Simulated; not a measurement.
One start relaxed at several levels (unnamed code in def2-TZVP with def2 ECPs; the program runs unrestricted): RuC, multiplicity 5.

```xyz
2

Ru    -0.0082     0.0007    -1.1330
C      0.0082    -0.0007     1.1330
```
Charge 0, spin multiplicity 5.

Bonds are judged by distance (1.2 times the sum of covalent radii, 1.32 for bridging hydrogen, 1.5 where pieces are held stiffly; atoms across a flat four-ring of two O, N, S or halogen bridges, and doubly bridged s-block atoms, are not joined).

The multiplicity alone is fixed; the levels may sit in different spatial states. CCSD(T) was run as well and is left out as doubtful (T1 = 0.071).

```tsv
level	first stationary point	lowering from it (kcal/mol)	final structure	point group	C–Ru bonds (Å)	lowest mode (cm⁻¹)	rough cost (core-s, shared machine)
PBE	minimum	0.0	same bonds	C∞v	1.710	916	40
r2SCAN	minimum	0.0	same bonds	C∞v	1.701	924	80
B3LYP (VWN5)	minimum	0.0	same bonds	C∞v	1.708	900	30
PBE0	minimum	0.0	same bonds	C∞v	…	…	30
```

Q: Estimate the withheld PBE0 entries.

A: 
- PBE0, C–Ru bonds (Å): 1.692
- PBE0, lowest mode (cm⁻¹): 929

Spin–orbit coupling is left out, which matters for heavy atoms.
PBE: At this level the state lies 47.4 kcal/mol above the end found at multiplicity 3.
PBE: At the end point <S²> = 6.02.
r2SCAN: At this level the state lies 42.2 kcal/mol above the end found at multiplicity 3.
r2SCAN: At the end point <S²> = 6.05.
B3LYP (VWN5): At this level the state lies 45.5 kcal/mol above the end found at multiplicity 3.
B3LYP (VWN5), PBE0: At the end point <S²> = 6.03.
PBE0: At this level the state lies 43.0 kcal/mol above the end found at multiplicity 3.
